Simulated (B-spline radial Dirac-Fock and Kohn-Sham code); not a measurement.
**Ionisation of each subshell: N²⁺**

System: the N²⁺ ion in the configuration [He] 2s2 2p1, inside a Watson sphere of charge -2 and radius 1.6 Å (a model of the Madelung potential; inside it an electron's potential energy is raised by 18.0 eV); nuclear rms radius 2.5582 fm (A = 14).

These are calculated numbers from an atomic code on a B-spline grid; the model is Dirac-Fock ΔSCF + Breit + QED. No correlation. Energies are counted from the vacuum level.

All terms are in eV, carry their sign (relaxation lowers the binding energy) and add up to the binding energy; ⟨r⟩ is the mean radius of the orbital in the initial state.

| subshell | −ε (Koopmans) | relaxation | Gaunt | retardation | self-energy | vacuum polarisation | binding energy | ⟨r⟩ (bohr) |
| --- | --- | --- | --- | --- | --- | --- | --- | --- |
| 1s | 448.1 | -7.83 | -0.11 | 0.00 | -0.03 | 0.00 | 440.1 | 0.227 |
| 2s | 38.44 | -0.70 | 0.00 | 0.00 | 0.00 | 0.00 | 37.74 | 1.179 |
| 2p | 29.79 | -0.61 | -0.01 | 0.00 | 0.00 | 0.00 | 29.18 | 1.123 |
